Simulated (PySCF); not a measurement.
C$_{4}$H$_{12}$NSi (SMILES C[N][Si](C)(C)C), doublet, geometry from GFN2-xTB.

PySCF was given this input:
```python
from pyscf import gto, scf, cc

mol = gto.Mole()
mol.atom = '''
    C     2.43824436   -0.04691022    0.62869756
    N     1.17068679   -0.60309348    0.42829805
    Si   -0.31001768    0.00913400   -0.08062784
    C    -0.44260366    1.86672221   -0.51881030
    C    -1.57877983   -0.40211404    1.29992099
    C    -0.84282855   -1.03397779   -1.60142623
    H     2.51482593    1.02535883    0.41460128
    H     3.16357004   -0.58734969    0.00757761
    H     2.74248209   -0.22581731    1.66763635
    H    -1.44260936    2.14979158   -0.83411788
    H     0.23929465    2.12288038   -1.32519738
    H    -0.18214287    2.48471289    0.33623948
    H    -1.41006731    0.21397465    2.17517087
    H    -2.58818281   -0.22859577    0.94491189
    H    -1.48903406   -1.44096047    1.59137729
    H    -0.23303027   -0.79659095   -2.46507262
    H    -0.73371291   -2.08945456   -1.38633192
    H    -1.88014707   -0.83649216   -1.84638366
'''
mol.basis = 'sto-3g'
mol.spin = 1
mol.verbose = 4
mol.build()

mf = scf.UHF(mol)
mf.kernel()

mycc = cc.CCSD(mf)
mycc.diis_space = 10
mycc.kernel()
et = mycc.ccsd_t()
print('E(CCSD(T)) = %.10f' % (mycc.e_tot + et))
mf.analyze()
```

Q: What does this run give for the SCF-reference HOMO energy, MP2 correlation energy, coupled-cluster correlation energy (without the perturbative part), total energy, SCF-reference dipole moment?

A: 
| Quantity | Result |
|---|---|
| SCF-reference HOMO energy | -7.15 eV |
| MP2 correlation energy | -0.2752 Eh |
| coupled-cluster correlation energy (without the perturbative part) | -0.3644 Eh |
| total energy | -496.3509 Eh |
| SCF-reference dipole moment | 1.23 D |

These values belong to the state on which the SCF converged, which isn't shown to be the lowest.

Q: Roughly what does it cost on one core?

A: around 17 core-seconds (rough).
